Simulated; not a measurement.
Reactions of CH₄GeO (`C[O][GeH]`).

Program: an electronic-structure code. Geometries: PBE0-D4/def2-TZVP. ΔE: electronic, gas phase. CBS: MP2 limit from def2 TZ/QZ plus the TZ coupled-cluster correction, frozen cores. This one scheme is used for every species. Functionals use def2-TZVPP. Elements past krypton have def2 core potentials. For Br, Ga, Ge, In, Ti, W outer-core shells are correlated without core-valence functions, which leaves a few kJ/mol of doubt a bond. Scalar relativity is left out up to krypton. Each species was taken in one conformer, which may not be the lowest.

| reaction | CCSD/CBS(def2) (kJ/mol) | HF/CBS(def2) (kJ/mol) | ωB97M-V (kJ/mol) | PBE0-D4 (kJ/mol) | CCSD(T)/CBS(def2) (kJ/mol) |
| --- | --- | --- | --- | --- | --- |
| `C[O][GeH]` + `C[S][In]([Cl])[Cl]` → `C[O][Ge][S]C` + `[Cl][InH][Cl]` | -27 | -21 | -33 | -36 | -29 |
| `C[O][GeH]` + `COB(O)S` → `[SH][GeH]` + `COB(O)OC` | -88 | -102 | -84 | -87 | -84 |
| `C[O][GeH]` + `C[N](C)[W](=[O])(=[O])[F]` → `C[N](C)[GeH]` + `C[O][W](=[O])(=[O])[F]` | -16 | -20 | -16 | -19 | -16 |
| `C[O][GeH]` + `O[SiH](Br)O[SiH3]` → `[SiH3][O][GeH]` + `CO[SiH](O)Br` | 15 | 11 | 15 | 16 | 16 |
| `C[O][GeH]` + `CN[SiH3]` → `CN(C)[SiH3]` + `[OH][GeH]` | -23 | -13 | -23 | -23 | -24 |
| `C[O][GeH]` + `[NH2][Ti]([Cl])([Cl])[Cl]` → `[NH2][GeH]` + `C[O][Ti]([Cl])([Cl])[Cl]` | -67 | -71 | -67 | -71 | -68 |
| `C[O][GeH]` + `[CH3][Ga]([NH2])[CH2]F` → `C[O][Ge][NH2]` + `[CH3][GaH][CH2]F` | -27 | -30 | -32 | -32 | -27 |
| `C[O][GeH]` + HBr → `[GeH][Br]` + CH₃OH | -45 | -57 | -43 | -50 | -42 |
| `C[O][GeH]` + `CCC(C)C` → `C[CH2][Ge][O]C` + `CCC` | -29 | -23 | -24 | -27 | -29 |
| `C[O][GeH]` + CH₃OH → `COC` + `[OH][GeH]` | -12 | -13 | -13 | -12 | -12 |

Largest T1 diagnostic: 0.025, for `[NH2][Ti]([Cl])([Cl])[Cl]`.

Wall times of runs on species here (2 to 17 atoms): PBE0-D4/def2-TZVPP single point (29 runs), 0.5 to 21 s each on 2 to 8 threads, plus one NVIDIA H100 GPU for 3 of the runs; PBE0-D4/def2-TZVP vibrational analysis (24 runs), 3.5 s to 3 min each on 2 to 8 threads, plus one NVIDIA H100 GPU for 2 of the runs. They ran on various AMD EPYC, Arm Neoverse and Intel Xeon processors (where recorded). Some hosts and some GPUs were shared, and the program was a development build.
